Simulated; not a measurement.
Two members of one family (Series GaH2X), computed with an electronic-structure code in the gas phase. The two geometries come from different levels. Binding counts from free atoms in the multiplicity of their measured ground term, without zero-point energy. The structures are stationary points that may keep the symmetry of their start.

First: GaH2(SiH3) (singlet, charge 0, B3LYP-D4/def2-TZVP geometry).

```xyz
7

Ga   -0.779    1.045    0.461
H    -0.244    2.026    1.571
H    -2.219    1.308   -0.121
Si    0.579   -0.798   -0.336
H    -0.249   -1.939   -0.804
H     1.503   -1.299    0.714
H     1.408   -0.343   -1.484
```

| level | HOMO (eV) | LUMO (eV) | gap (eV) | binding per atom (eV) |
| --- | --- | --- | --- | --- |
| LDA (SPW92)/def2-TZVP | -6.66 | -3.18 | 3.48 | 2.79 |
| PBE-D4/def2-SVP | -6.56 | -2.91 | 3.65 | 2.49 |
| PBE-D4/def2-TZVP | -6.57 | -2.94 | 3.63 | 2.49 |
| PBE0-D4/def2-SVP | -7.64 | -2.13 | 5.51 | 2.50 |
| r2SCAN0-D4/def2-TZVP | -7.79 | -2.02 | 5.78 | 2.55 |

Second: GaH2(CF3) (singlet, charge 0, r2SCAN-D4/def2-SVP geometry).

Cartesian coordinates in Å:
```
Ga -0.042 -0.765 0.881
H 1.213 -0.853 1.796
H -1.371 -1.549 1.087
C 0.042 0.524 -0.664
F 1.280 0.684 -1.182
F -0.354 1.750 -0.220
F -0.769 0.209 -1.697
```

Question: Estimate how these quantities change from the first to the second (second minus first).

Answer: 
```
                level  Δ HOMO (eV)  Δ LUMO (eV)  Δ gap (eV)  Δ binding per atom (eV)
LDA (SPW92)/def2-TZVP        -0.77        -0.20        0.57                     1.24
      PBE-D4/def2-SVP        -0.46        -0.07        0.40                     1.04
     PBE-D4/def2-TZVP        -0.66        -0.13        0.53                     0.95
     PBE0-D4/def2-SVP        -0.94        -0.09        0.86                     0.88
 r2SCAN0-D4/def2-TZVP        -1.14        -0.10        1.04                     0.68
```

Time and hardware: 17 timed runs behind this (inputs of 7 atoms) needed 0.55 to 33 s of wall time each (median 1.4 s), on 2 to 4 threads of AMD EPYC 7R13 or Arm Neoverse V1. Of these: PBE-D4/def2-SVP single point (2 runs), 0.55 to 0.8 s each on 2 to 4 threads; PBE-D4/def2-TZVP single point (5 runs), 1.1 to 3.4 s each on 2 to 4 threads; r2SCAN0-D4/def2-TZVP single point (2 runs), 1.8 to 4 s each on 2 to 4 threads; r2SCAN-D4/def2-SVP relaxation, 33 s on 4 threads. The times give a sense of scale, and aren't a controlled comparison. The hosts were shared with other jobs. The program was a development build.
